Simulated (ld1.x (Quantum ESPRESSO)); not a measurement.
PBE ultrasoft dataset for In, scalar-relativistic all-electron reference.

Input for ld1.x (Quantum ESPRESSO) 7.5:

```
&input
   title='In', zed=49., rel=1, dft='PBE', iswitch=3,
   config='[Kr] 4d10 5s2 5p1 5d-2',
   nld=3, rlderiv=2.25, eminld=-3.0, emaxld=5.0, deld=0.02
 /
 &inputp
   pseudotype=3, tm=.true., lloc=-1, rcloc=1.25,
   nlcc=.true., new_core_ps=.true.,
   file_pseudopw='In.UPF', file_wfcaegen='ae.wfc', file_wfcncgen='nc.wfc', file_beta='beta', file_chi='chi', file_wfcusgen='us.wfc'
 /
5
5S  1  0   2.00   0.00  1.35  1.80  0.0
5S  1  0   0.00   0.25  1.35  1.80  0.0
5P  2  1   1.00   0.00  1.70  2.05  0.0
5P  2  1   0.00   0.25  1.70  2.05  0.0
5D  3  2  -2.00   0.45  1.40  1.60  0.0
 &test
   configts(1)='5s2 5p1'
 /
```

Command:

```bash
ld1.x < In.in > In.out
```

The program printed (shortened: banner, matrices, multipoles, cross overlaps and the repeated all-electron block are left out):

```
[... start of the log left out ...]
       Zero norm: self consistency problem; state:  1 (l=  0, j=0.0)
       Zero norm: self consistency problem; state:  2 (l=  1, j=0.0)
       Zero norm: self consistency problem; state:  1 (l=  0, j=0.0)
       Zero norm: self consistency problem; state:  1 (l=  0, j=0.0)
       Zero norm: self consistency problem; state:  1 (l=  0, j=0.0)
       Zero norm: self consistency problem; state:  1 (l=  0, j=0.0)
       Zero norm: self consistency problem; state:  1 (l=  0, j=0.0)
       Zero norm: self consistency problem; state:  1 (l=  0, j=0.0)
       Zero norm: self consistency problem; state:  1 (l=  0, j=0.0)
       Zero norm: self consistency problem; state:  1 (l=  0, j=0.0)
       Zero norm: self consistency problem; state:  1 (l=  0, j=0.0)
       Zero norm: self consistency problem; state:  1 (l=  0, j=0.0)
       Zero norm: self consistency problem; state:  1 (l=  0, j=0.0)
       Zero norm: self consistency problem; state:  1 (l=  0, j=0.0)
       Zero norm: self consistency problem; state:  1 (l=  0, j=0.0)
       Zero norm: self consistency problem; state:  1 (l=  0, j=0.0)
       Zero norm: self consistency problem; state:  1 (l=  0, j=0.0)
       Zero norm: self consistency problem; state:  1 (l=  0, j=0.0)
       Zero norm: self consistency problem; state:  1 (l=  0, j=0.0)
       Zero norm: self consistency problem; state:  1 (l=  0, j=0.0)
       Zero norm: self consistency problem; state:  1 (l=  0, j=0.0)
       Zero norm: self consistency problem; state:  1 (l=  0, j=0.0)
       Zero norm: self consistency problem; state:  1 (l=  0, j=0.0)
       Zero norm: self consistency problem; state:  1 (l=  0, j=0.0)
       Zero norm: self consistency problem; state:  1 (l=  0, j=0.0)
       Zero norm: self consistency problem; state:  1 (l=  0, j=0.0)
       Zero norm: self consistency problem; state:  1 (l=  0, j=0.0)
       Zero norm: self consistency problem; state:  1 (l=  0, j=0.0)
       Zero norm: self consistency problem; state:  1 (l=  0, j=0.0)

 %%%%%%%%%%%%%%%%%%%%%%%%%%%%%%%%%%%%%%%%%%%%%%%%%%%%%%%%%%%%%%%%%%%%%%%%%%%%%%
     Error in routine run_pseudo (1):
     Errors in PS-KS equation
 %%%%%%%%%%%%%%%%%%%%%%%%%%%%%%%%%%%%%%%%%%%%%%%%%%%%%%%%%%%%%%%%%%%%%%%%%%%%%%

     stopping ...
```

The run stopped because the pseudo-atom solver did not find the valence states with the expected number of nodes, which is the usual sign of a ghost state.

The run took about 2.2 s on one core of a shared server CPU.
